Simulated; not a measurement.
Correlation energies from several functionals, in hartree. Species: Rf2+ [Rn] 5f14 7s2; Ti4+ [Ar]. Method: non-relativistic Kohn-Sham, PBE, spin-polarised, spherical densities, point nucleus; computed with a radial shooting solver on a logarithmic mesh with Libxc functionals. Every spin shell is full or empty, so the densities are truly spherical. Functionals are evaluated on that one density, not self-consistently.

| functional | Rf2+ | Ti4+ |
|---|---|---|
| PW92 | -11.119 | -1.5857 |
| PZ | -11.135 | -1.5827 |
| Wigner | -5.5505 | -0.95744 |
| Chachiyo | -11.010 | -1.5602 |
| PBEsol | -7.4487 | -0.88812 |
| LYP | -5.7077 | -0.81472 |
| P86 | -7.4936 | -0.87775 |
| PW91 | -7.1599 | -0.84359 |
| OP (B88) | -5.6234 | -0.79828 |
| TPSS | -6.6905 | -0.77004 |
| revTPSS | -6.7379 | -0.78479 |
| SCAN | -6.7678 | -0.74924 |
| r2SCAN | -6.7707 | -0.75694 |
| B95 | -8.3982 | -0.93050 |

Timing: of two timed runs behind this, the shorter needed 0.15 s of wall time and the longer 0.42 s, on one thread (processor not recorded).
